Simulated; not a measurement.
The numbers below are computed, except where a source is named.
Numerical settings for the bohrium ion Bh3+, [Rn] 5f14 6d4. Level of theory: scalar-relativistic Kohn-Sham, SCAN, spin-unpolarised, spherical densities, finite nucleus; meta-GGA in the generalised Kohn-Sham scheme; Fermi nuclear charge, rms radius 5.97 fm (estimated from 0.836 A^(1/3) + 0.57 fm) (a radial shooting solver on a logarithmic mesh with Libxc functionals). The defaults (mesh step 0.008 in ln r, mesh end at 40 bohr or more with all orbitals vanishing there, Anderson mixing 0.5 over 9 steps, residual threshold near 1e-9 with the energy settled to 1e-9 hartree or 1e-11 of itself, here a cap of 59 iterations) give E = -41483.961 hartree and 6d at -31.101 eV in 12 iterations. Run on one thread of a shared host, so times are rough (Arm Neoverse V2): 0.16 s of CPU time, 0.16 s wall, 12 iterations on 2259 mesh points. Changes against that run (0 stands for a change within the tolerance of the run):

\begin{tabular}{lrrrrr}
setting & iterations & converged & E (mhartree) & e(6d) (meV) & CPU (s) \\ \hline
mesh step in ln r 0.003 & 12 & yes & +0.198 & +0.0128 & 0.4 \\
mesh step in ln r 0.02 & 12 & yes & -5.3 & +0.00815 & 0.07 \\
mesh step in ln r 0.2 & 4 & no & diverged & - & 0.01 \\
mesh end (bohr) 12 & 12 & yes & +0.00448 & 0 & 0.15 \\
mesh end (bohr) 5 & 12 & yes & +8.94 & +248 & 0.15 \\
residual threshold 0.1 & 11 & yes & 0 & -0.0793 & 0.15 \\
residual threshold 0.01 & 11 & yes & 0 & -0.0793 & 0.15 \\
mixing 1 & 10 & yes & 0 & +0.0481 & 0.14 \\
linear mixing, mixing 0.2 & 59 & no & +0.00635 & +0.0377 & 0.6 \\
linear mixing, mixing 1 & 59 & no & +2.16e+05 & -4.69e+05 & 1.6 \\
mixing history 3 & 14 & yes & 0 & +0.0454 & 0.18 \\
iteration cap 5 & 5 & no & +69.4 & +330 & 0.08 \\
\end{tabular}

Settings that end as converged yet miss the energy by more than 1 mhartree: mesh step in ln r 0.02 (-0.0053 hartree); mesh end (bohr) 5 (+0.00894 hartree). A mesh that ends early acts as a hard wall.
